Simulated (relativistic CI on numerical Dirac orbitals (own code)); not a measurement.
## Calculated levels, U³⁺

These numbers are calculated, not measured: Dirac-Coulomb-Breit CI, orbitals from a KLI potential per configuration, a model potential for QED, valence Slater integrals scaled by 0.85, P86 correlation energy added to each configuration (own radial code, finite nucleus).

CI space (outside the closed core [Rn]): 5f3, 5f2 6d, 5f 6d2, 5f2 7s, 5f2 7p, 5f 6d 7s, 5f2 5g, 5f 7s2, 5f2 8s, 5f 6d 7p, 5f2 7d, 5f2 6f, 5f 6d 6f, 5f2 8p, 5f 6f2, 5f 7s 7p. Levels of other configurations are missing.

The lowest level is 5f3 4I°_9/2, with 86 % of that term; Hund's rules for 5f3 give 4I° with J = 9/2, in agreement.

```
No.  Configuration  Term     J  E (cm⁻¹)    %  Next component (%)  Landé g
  1            5f3   4I°   9/2       0.0   86              12 2H°    0.753
  2            5f3   4I°  11/2    4073.6   95               4 2H°    0.970
  3            5f3   4I°  13/2    7830.8   95               3 2K°    1.101
  4            5f3   4F°   3/2    9104.5   69              21 2D°    0.583
  5            5f3   2H°   9/2   10474.7   44              30 2G°    1.002
  6            5f3   4I°  15/2   11285.9   89              10 2K°    1.185
  7            5f3   4F°   5/2   11826.8   84               9 2D°    1.025
  8            5f3   4S°   3/2   12769.6   67              19 2P°    1.683
  9            5f3   4F°   7/2   13077.8   53              40 2G°    1.083
 10            5f3   4G°   5/2   14264.2   86               6 2F°    0.617
 11            5f3   4G°   7/2   15890.8   54              27 4F°    1.043
 12            5f3   4F°   9/2   16086.0   62              25 2H°    1.191
 13            5f3   2H°  11/2   16582.0   79              14 4G°    1.108
 14            5f3   2K°  13/2   17723.3   92               4 4I°    0.944
 15            5f3   2G°   7/2   18692.4   43              37 4G°    0.989
 16            5f3   2D°   3/2   18881.4   33              22 4S°    1.160
 17            5f3   4G°   9/2   19734.5   85               9 2H°    1.147
 18            5f3   2P°   1/2   19898.0   76              22 4D°    0.514
 19            5f3   2K°  15/2   21050.9   66              24 2L°    1.048
 20            5f3   2D°   5/2   21481.6   75              11 4D°    1.185
 21            5f3   4G°  11/2   22618.9   61              32 2H°    1.195
 22            5f3   2G°   9/2   23323.6   55              25 4F°    1.140
 23            5f3   4D°   3/2   23465.1   52              38 2D°    1.061
 24            5f3   4D°   5/2   23649.8   44              43 2D°    1.243
 25            5f3   2I°  11/2   25273.7   70              17 4G°    1.003
 26         5f2 6d    4K  11/2   25328.4   67               27 2I    0.829
 27            5f3   4D°   1/2   26036.3   75              22 2P°    0.148
 28            5f3   2D°   3/2   26496.8   44              36 2P°    1.067
 29         5f2 6d    4I   9/2   27507.2   62               34 2H    0.802
 30            5f3   4D°   7/2   28122.6   90               6 2F°    1.406
 31            5f3   2I°  13/2   28169.7   95               4 2K°    1.071
 32            5f3   2L°  15/2   28289.4   75              24 2K°    0.973
 33         5f2 6d    4G   5/2   28492.9   64               30 2F    0.692
 34            5f3   2H°   9/2   29321.4   87               7 2G°    0.934
 35            5f3   2L°  17/2   30009.2  100                        1.058
 36         5f2 6d    4H   7/2   30277.0   72               17 2G    0.738
 37            5f3   2F°   5/2   30602.8   50              32 4D°    1.050
 38         5f2 6d    2H   9/2   30693.2   62               23 4I    0.893
 39            5f3   2D°   3/2   30872.9   58              29 4D°    0.977
 40         5f2 6d    4K  13/2   31063.6   90               10 2I    0.976
 41         5f2 6d    2H  11/2   31069.1   43               24 4K    0.993
 42         5f2 6d    4G   7/2   32478.0   76               12 2F    0.966
 43         5f2 6d    4I  11/2   32608.8   91                5 2H    0.969
 44            5f3   2H°  11/2   32969.6   70              22 2I°    1.064
 45         5f2 6d    4H   9/2   34555.8   81               10 4G    0.999
 46         5f2 6d    2D   5/2   35473.4   31               27 4G    0.993
 47         5f2 6d    2P   1/2   35484.9   44               30 4P    1.296
 48            5f3   2D°   5/2   35520.5   56              29 2F°    1.104
 49            5f3   2F°   7/2   35937.1   85               6 4D°    1.150
 50         5f2 6d    4H   7/2   35995.6   81               15 2G    0.715
 51         5f2 6d    4K  15/2   36528.2   99                        1.089
 52         5f2 6d    4G   9/2   36685.8   65               16 2H    1.087
 53         5f2 6d    4I  13/2   36739.4   89                8 2K    1.093
 54         5f2 6d    2I  11/2   37151.6   38               29 4G    1.058
 55         5f2 6d    4P   3/2   37914.6   55               29 2D    1.376
 56         5f2 6d    2I  13/2   38060.1   65               22 4H    1.099
 57         5f2 6d    2H   9/2   38638.5   44               20 4G    1.006
 58         5f2 6d    4G   5/2   38847.1   49               22 2F    0.786
 59         5f2 6d    4H  11/2   38998.2   87                9 2I    1.110
 60         5f2 6d    4F   3/2   39075.1   77               16 2D    0.511
 61         5f2 6d    4P   1/2   39191.6   54               25 4D    1.650
 62         5f2 6d    2G   7/2   39323.8   36               32 2F    1.005
 63         5f2 6d    4P   5/2   39870.1   30               25 2F    1.069
 64         5f2 6d    2F   7/2   40274.5   67               13 4G    1.102
 65         5f2 6d    4H   9/2   40287.8   84                6 2H    0.977
 66         5f2 6d    4I  15/2   40765.1   83               16 2K    1.177
 67            5f3   2G°   9/2   40810.9   92               4 2H°    1.102
 68         5f2 6d    2D   3/2   40876.1   35               27 4D    1.055
 69         5f2 6d    2F   5/2   41103.1   25               24 4G    1.023
 70         5f2 6d    4G  11/2   41105.3   47               38 2H    1.169
```

Energies count from the lowest computed level; ° marks odd parity.

The mean weight of the leading LS term, summed over parents, in these 70 levels is 67 %, and that of the leading jj configuration (from the same eigenvectors) 63 %.

For a near-neutral ion this model can misplace configurations by up to about 10,000 cm⁻¹ (more where the count of f electrons changes) and terms by 10 to 25 % of their spread. Rates follow the energies as ν³ (E1, M1) or ν⁵ (E2), so they and the lifetimes can be off by large factors. The fine structure of a lone outer electron comes out too small, for d and f at times inverted, and misplaced configurations move strength between like terms.

Landé's interval rule says that E(J) − E(J−1) = AJ with one A. For the ground term the intervals give A = 740.7, 578.0, 460.7 cm⁻¹ for J = 11/2, 13/2, 15/2; the multiplet is regular.

LS names give the leading component of a level, which can be under half, so a name can repeat, a term be missing and a line seem to break the LS rules.

The run behind this took 2.9 s of wall time on one thread (processor not recorded).
